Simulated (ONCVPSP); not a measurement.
PBE ONCV dataset for dysprosium (Dy), scalar-relativistic all-electron reference.

The input file (ONCVPSP 4.0.1):

```
# ATOM AND REFERENCE CONFIGURATION
# atsym  z   nc   nv     iexc    psfile
  Dy 66.00    8    6        4      upf
#
#   n    l    f
    1    0    2.00
    2    0    2.00
    2    1    6.00
    3    0    2.00
    3    1    6.00
    3    2   10.00
    4    0    2.00
    4    1    6.00
    4    2   10.00
    4    3   10.00
    5    0    2.00
    5    1    6.00
    6    0    1.00
    6    1    1.00
#
# PSEUDOPOTENTIAL AND OPTIMIZATION
# lmax
    3
#
#   l,   rc,      ep,       ncon, nbas, qcut
    0    2.45    0.00    4    7    6.30
    1    2.75    0.00    4    8    4.40
    2    0.65    0.00    5    9   12.80
    3    1.10    0.00    4    9   17.70
#
# LOCAL POTENTIAL
# lloc, lpopt,  rc(5),   dvloc0
    4    5    0.50   -1.00
#
# VANDERBILT-KLEINMAN-BYLANDER PROJECTORs
# l, nproj, debl
    0    3    3.90
    1    2    2.20
    2    2    1.80
    3    2    2.00
#
# MODEL CORE CHARGE
# icmod, fcfact, rcfact
    3    5.50    1.10
#
# LOG DERIVATIVE ANALYSIS
# epsh1, epsh2, depsh
   -7.00    5.00    0.04
#
# OUTPUT GRID
# rlmax, drl
    6.00    0.01
#
# TEST CONFIGURATIONS
# ncnf
    4
# nvcnf
#   n    l    f
    6
    4    2   10.00
    4    3   10.00
    5    0    2.00
    5    1    6.00
    6    0    2.00
    6    1    0.00
#
    6
    4    2   10.00
    4    3   10.00
    5    0    2.00
    5    1    6.00
    6    0    1.00
    6    1    0.00
#
    6
    4    2   10.00
    4    3   10.00
    5    0    2.00
    5    1    6.00
    6    0    0.00
    6    1    0.00
#
    7
    4    2   10.00
    4    3    9.00
    5    0    2.00
    5    1    6.00
    6    0    2.00
    6    1    0.00
    5    2    1.00
#
```

Command:

```bash
oncvpsp.x < Dy.dat > Dy.out
```

Resulting log (shortened: citation, most of the input echo, consistency checks and plot data are left out):

```
ONCVPSP  (Optimized Norm-Conservinng Vanderbilt PSeudopotential)
scalar-relativistic version 4.0.1

sratom123: lschfb convergence ERROR n,l,iter=   4   3   4
```

The run stopped because the all-electron bound-state solver failed for one shell.

The run took about 0.07 s on one core of a shared server CPU.
